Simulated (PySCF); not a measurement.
## Polarisability and C₆ of Hs⁷⁷⁺ (hassium, charge +77)

[Ar] 3d10 4s2 4p1, 2P determinant. All numbers are calculated (PySCF 2.14, scalar relativity by spin-free X2C-1e, in an even-tempered Gaussian basis (17 s from 15 bohr⁻², ratio 2.5; 14 p from 19 bohr⁻², ratio 2.5; 7 d from 34 bohr⁻², ratio 2.5; 4 f from 87 bohr⁻², ratio 2.7; 4 g from 130 bohr⁻², ratio 2.7)). Coupled (time-dependent) response in atomic units; α is the mean over directions.

```
method  mean α (bohr³)                  α xx, yy, zz  C₆ (like pair)      S(−4)
   UHF        0.002989  0.003248, 0.002470, 0.003248       0.0002346  3.435e-06
  PBE0        0.002951  0.003199, 0.002454, 0.003199       0.0002306  3.357e-06
```

S(−4) is the Cauchy moment in α(ω) = α(0) + S(−4) ω² + …

Spin-orbit coupling is absent.

α(iu) at UHF:

| u (hartree) | α(iu) (bohr³) |
| --- | --- |
| 0 | 0.002989 |
| 4.00 | 0.002935 |
| 8.00 | 0.002786 |
| 16.0 | 0.002331 |
| 24.0 | 0.001860 |
| 32.0 | 0.001481 |
| 40.0 | 0.001201 |
| 60.0 | 0.0007913 |
| 80.0 | 0.0005899 |
| 120 | 0.0004000 |
| 200 | 0.0002436 |

For an ion, C₆ is the dispersion term alone; charge-induced terms of lower order in 1/R come first.

The components differ because the open shell of this determinant is not spherical; for a pure term their mean is the scalar polarisability.

Spin-orbit coupling, absent here, splits the open shell strongly.
